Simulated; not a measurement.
Input (B3LYP-D3(BJ)/def2-TZVP):

Input:
```yaml
crystal:
  periodic: [false, false, false]
  atoms:
    - {symbol: O, position_ang: [-1.12114388, 1.25125102, 0.43633282]}
    - {symbol: S, position_ang: [-0.53877183, 0.27604037, -0.50582040]}
    - {symbol: O, position_ang: [-0.91201710, -1.12146912, -0.16631367]}
    - {symbol: O, position_ang: [1.23262715, 0.24830291, -0.10306724]}
    - {symbol: H, position_ang: [1.34028340, -0.61106027, 0.30582848]}
basis:
  gaussian:
    orbitals: def2-TZVP
hamiltonian:
  xc: b3lyp
  dispersion: d3bj
total_charge: -1
relax: {f_tol: 0.002, max_steps: 150}
```

End of the output:

```
integrals: 0.05 GiB planned
768 factors; their error is unknown
mean field: 0.46 GiB planned
mean field -16997.56952179 eV, -624.6491585592 hartree, gradient 1.3e-5 eV, S^2 0.000000; 0 other end points of the search recorded, 0 dependent functions left out
the calculation of the forces begins
reference -16997.56971673 eV, -624.6491657233 hartree; 21, 21 occupied and 115, 115 virtual orbitals, 768 factors
relax step  10: F+E_penalty+E_count = -16997.71632646 eV  Δ(F+E_penalty+E_count) = -2.242e-4 eV  max|allowed force component| = 2.776e-2 eV/Å  Δτ_max = 0.0211 Å  (32 SCF iters, accepted)
these checks for a lower state are left out or cut short: starts, cluster_reference, orbital_swaps, neighbouring_geometries, increment
integrals: 0.05 GiB planned
768 factors; their error is unknown
mean field: 0.46 GiB planned
mean field -16997.56955816 eV, -624.6491598961 hartree, gradient 1.2e-5 eV, S^2 0.000000; 0 other end points of the search recorded, 0 dependent functions left out
the calculation of the forces begins
reference -16997.56975320 eV, -624.6491670637 hartree; 21, 21 occupied and 115, 115 virtual orbitals, 768 factors
relax step  11: F+E_penalty+E_count = -16997.71636509 eV  Δ(F+E_penalty+E_count) = -3.862e-5 eV  max|allowed force component| = 1.108e-2 eV/Å  Δτ_max = 0.0070 Å  (34 SCF iters, accepted)
these checks for a lower state are left out or cut short: starts, cluster_reference, orbital_swaps, neighbouring_geometries, increment
integrals: 0.05 GiB planned
768 factors; their error is unknown
mean field: 0.46 GiB planned
mean field -16997.56955707 eV, -624.6491598559 hartree, gradient 1.2e-5 eV, S^2 0.000000; 0 other end points of the search recorded, 0 dependent functions left out
the calculation of the forces begins
reference -16997.56975213 eV, -624.6491670240 hartree; 21, 21 occupied and 115, 115 virtual orbitals, 768 factors
relax step  12: F+E_penalty+E_count = -16997.71637075 eV  Δ(F+E_penalty+E_count) = -5.663e-6 eV  max|allowed force component| = 2.334e-3 eV/Å  Δτ_max = 0.0018 Å  (34 SCF iters, accepted)
these checks for a lower state are left out or cut short: starts, cluster_reference, orbital_swaps, neighbouring_geometries, increment
integrals: 0.05 GiB planned
768 factors; their error is unknown
mean field: 0.45 GiB planned
mean field evaluation 96: about -16997.5397 eV, gradient 2.5e-1 eV
mean field -16997.56955297 eV, -624.6491597053 hartree, gradient 1.2e-5 eV, S^2 0.000000; 0 other end points of the search recorded, 0 dependent functions left out
the calculation of the forces begins
reference -16997.56974804 eV, -624.6491668738 hartree; 21, 21 occupied and 115, 115 virtual orbitals, 768 factors
relax step  13: F+E_penalty+E_count = -16997.71637151 eV  Δ(F+E_penalty+E_count) = -7.642e-7 eV  max|allowed force component| = 9.760e-4 eV/Å  Δτ_max = 0.0010 Å  (35 SCF iters, accepted)
integrals: 0.05 GiB planned
768 factors; their error is unknown
mean field: 0.45 GiB planned
mean field -16997.56955297 eV, -624.6491597053 hartree, gradient 1.2e-5 eV, S^2 0.000000; 1 other end points of the search recorded, 0 dependent functions left out
the calculation of the forces begins
reference -16997.56974804 eV, -624.6491668738 hartree; 21, 21 occupied and 115, 115 virtual orbitals, 768 factors
Total energy: -16997.71656658 eV, -624.6545623556 hartree
Atom 0 at    -1.021088     1.206028     0.506445 Å, force    -0.000070     0.000094     0.000530 eV/Å
Atom 1 at    -0.531045     0.271688    -0.533795 Å, force    -0.000482    -0.000898    -0.000777 eV/Å
Atom 2 at    -0.894740    -1.141027    -0.222171 Å, force     0.000490     0.000976     0.000063 eV/Å
Atom 3 at     1.203221     0.203441    -0.226456 Å, force     0.000169    -0.000442     0.000379 eV/Å
Atom 4 at     1.244629    -0.497065     0.442937 Å, force    -0.000107     0.000271    -0.000195 eV/Å
Dipole moment:     0.201390    -0.071848    -0.123611 e Å
```

It need not be the lowest isomer of its formula.
